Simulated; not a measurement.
Reactions of `CCC(C)CS`.

Program: an electronic-structure code. Geometries: PBE0-D4/def2-TZVP. ΔE: electronic, gas phase. CCSD(T)/CBS is the MP2 limit (def2-TZVPP, def2-QZVPP) plus CCSD(T) − MP2 in def2-TZVPP, frozen cores. This one scheme is used for every species, atoms too. DFT in def2-TZVPP. No spin–orbit coupling; open shells (•) take unrestricted orbitals. Spin–orbit coupling would lower the free atoms: a little for C, S. One conformer a species, not always the lowest.

```json
{"reaction": "`CCC(C)CS` + `OBS` → `CCOBS` + `CCCS`", "ωB97X-V (eV)": "0.36", "HF/CBS(def2) (eV)": "0.20", "PBE-D4 (eV)": "0.37", "CCSD(T)/CBS(def2) (eV)": "0.44"}
{"reaction": "`CCC(C)CS` → `CCCCCS`", "ωB97X-V (eV)": "0.04", "HF/CBS(def2) (eV)": "-0.01", "PBE-D4 (eV)": "0.04", "CCSD(T)/CBS(def2) (eV)": "0.06"}
{"reaction": "`CCC(C)CS` → `CC(C)C(C)S`", "ωB97X-V (eV)": "-0.01", "HF/CBS(def2) (eV)": "0.05", "PBE-D4 (eV)": "-0.01", "CCSD(T)/CBS(def2) (eV)": "-0.04"}
{"reaction": "`CCC(C)CS` → `CCCCSC`", "ωB97X-V (eV)": "0.07", "HF/CBS(def2) (eV)": "0.03", "PBE-D4 (eV)": "0.04", "CCSD(T)/CBS(def2) (eV)": "0.09"}
{"reaction": "`CCC(C)CS` → `CCCSCC`", "ωB97X-V (eV)": "0.05", "HF/CBS(def2) (eV)": "0.02", "PBE-D4 (eV)": "0.01", "CCSD(T)/CBS(def2) (eV)": "0.06"}
{"reaction": "`CCC(C)CS` → 5 C• + 12 H• + S•", "ωB97X-V (eV)": "71.88", "HF/CBS(def2) (eV)": "54.01", "PBE-D4 (eV)": "72.95", "CCSD(T)/CBS(def2) (eV)": "71.74"}
{"reaction": "`CCC(C)CS` + H₂ → `CCC(C)C` + H₂S", "ωB97X-V (eV)": "-0.72", "HF/CBS(def2) (eV)": "-0.99", "PBE-D4 (eV)": "-0.65", "CCSD(T)/CBS(def2) (eV)": "-0.70"}
{"reaction": "`CCC(C)CS` + H–F → `CCC(C)F` + CH₃SH", "ωB97X-V (eV)": "0.15", "HF/CBS(def2) (eV)": "-0.10", "PBE-D4 (eV)": "0.21", "CCSD(T)/CBS(def2) (eV)": "0.34"}
{"reaction": "`CCC(C)CS` → `[CH2]` (triplet) + `CC(C)CS`", "ωB97X-V (eV)": "4.60", "HF/CBS(def2) (eV)": "2.93", "PBE-D4 (eV)": "4.54", "CCSD(T)/CBS(def2) (eV)": "4.50"}
{"reaction": "`CCC(C)CS` + `OCF` → `COCF` + `CC(C)CS`", "ωB97X-V (eV)": "0.36", "HF/CBS(def2) (eV)": "0.28", "PBE-D4 (eV)": "0.39", "CCSD(T)/CBS(def2) (eV)": "0.42"}
```

Largest T1 diagnostic: 0.013, for `OBS`.

Wall times of runs on species here (2 to 18 atoms): PBE-D4/def2-TZVPP single point (18 runs), 0.1 to 24 s each on 2 to 4 threads, plus one NVIDIA H100 GPU for 7 of the runs; wB97X-V/def2-TZVPP single point (18 runs), 0.15 to 19 s each on 2 to 4 threads, plus one NVIDIA H100 GPU for 7 of the runs; MP2/def2-QZVPP single point (13 runs), 4.1 to 34 s each on 2 to 4 threads, plus one NVIDIA H100 GPU for 7 of the runs; PBE0-D4/def2-TZVP relaxation (18 runs), 0.15 to 41 s each on 2 to 4 threads, plus one NVIDIA H100 GPU for 7 of the runs. They ran on various AMD EPYC, Arm Neoverse and Intel Xeon processors (where recorded). Some hosts and some GPUs were shared, and the program was a development build.
